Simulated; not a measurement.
The mean radii <r> (bohr) of the occupied orbitals of an atom or ion are listed with their occupations. Method: Dirac Kohn-Sham, PBEsol, spin-unpolarised, spherical densities, finite nucleus; Fermi nuclear charge, rms radius of each element as measured or else 0.836 A^(1/3) + 0.57 fm; computed with a radial shooting solver on a logarithmic mesh with Libxc functionals.

| orbital | occ. | <r> |
|---|---|---|
| 1s1/2 | 2 | 0.01389 |
| 2s1/2 | 2 | 0.05752 |
| 2p1/2 | 2 | 0.04661 |
| 2p3/2 | 4 | 0.05670 |
| 3s1/2 | 2 | 0.1497 |
| 3p1/2 | 2 | 0.1406 |
| 3p3/2 | 4 | 0.1588 |
| 3d3/2 | 4 | 0.1370 |
| 3d5/2 | 6 | 0.1424 |
| 4s1/2 | 2 | 0.3259 |
| 4p1/2 | 2 | 0.3243 |
| 4p3/2 | 4 | 0.3606 |
| 4d3/2 | 4 | 0.3579 |
| 4d5/2 | 6 | 0.3689 |
| 4f5/2 | 6 | 0.3596 |
| 4f7/2 | 8 | 0.3651 |
| 5s1/2 | 2 | 0.6826 |
| 5p1/2 | 2 | 0.7110 |
| 5p3/2 | 4 | 0.7900 |
| 5d3/2 | 4 | 0.8885 |
| 5d5/2 | 6 | 0.9165 |
| 6s1/2 | 2 | 1.489 |
| 6p1/2 | 2 | 1.651 |
| 6p3/2 | 4 | 1.862 |
| 5f5/2 | 0.428571 | 1.420 |
| 5f7/2 | 0.571429 | 1.453 |
| 7s1/2 | 2 | 3.540 |
| 7p1/2 | 0.333333 | 4.185 |
| 7p3/2 | 0.666667 | 4.654 |

Name the element and its charge. Open shells, if any, are shared by 2j + 1.

Answer. Z = 91, protactinium, charge +1: Pa+ in [Rn] 5f1 7s2 7p1. The 1s radius gives Z: for a bare nucleus <r> = (2 gamma + 1)/(2Z) with gamma = sqrt(1 - (Z/c)^2), 0.01371 bohr for Z = 91, and screening makes it slightly larger (0.01389 here). The occupations add up to 90, and the charge is Z minus that.

Time and hardware: the calculation behind this took 0.16 s on one thread (processor not recorded).
